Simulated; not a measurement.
All-electron atom: Rn42+ in [Kr] 4d8.

Calculated with a radial shooting solver on a logarithmic mesh with Libxc functionals: scalar-relativistic Kohn-Sham, r2SCAN, spin-polarised, spherical densities, finite nucleus; open shells are filled with parallel spins first (spin-orbit coupling, left out, can overturn this in heavy ions); meta-GGA in the generalised Kohn-Sham scheme; Fermi nuclear charge, rms radius 5.6915 fm.

Energy parts (eV):
part                       energy
total                  -610738.68
kinetic                 704225.78
electron-nucleus      -1445763.49
Hartree                 140131.25
exchange-correlation     -9332.21

Orbitals (lengths in bohr, moments of r in powers of bohr):
orbital  occ.  eigenvalue (eV)  <1/r>
1s up       1        -100548.6  109.2
1s down     1        -100548.6  109.2
2s up       1        -19886.52  25.72
2s down     1        -19882.68  25.72
2p up       3        -17150.95  22.18
2p down     3        -17147.81  22.18
3s up       1        -6282.042  9.609
3s down     1        -6281.260  9.608
3p up       3        -5502.648  8.596
3p down     3        -5501.541  8.596
3d up       5        -4766.092  8.016
3d down     5        -4763.454  8.015
4s up       1        -2727.623  4.484
4s down     1        -2719.925  4.481
4p up       3        -2446.983  4.093
4p down     3        -2439.461  4.089
4d up       5        -2154.860  3.805
4d down     3        -2147.212  3.803

The highest occupied level is 4d down at -2147.2 eV. Spin moment in Bohr magnetons: 2. For comparison, the ionisation energy in NIST's Atomic Spectra Database is 2158 eV (theoretical). In exact Kohn-Sham theory the highest level is minus the ionisation energy, but local and semilocal functionals leave it too shallow, through self-interaction and a potential that decays too fast; potentials with the right tail come closer. The spin density at the nucleus is -14.38 e/bohr^3 (1s -2.10, 2s -59.13, 3s 20.94, 4s 25.91). The density falls to 0.001 e/bohr^3 at r = 0.97 bohr.

Time and hardware: the run behind this took 0.21 s (wall time) on one thread (processor not recorded).
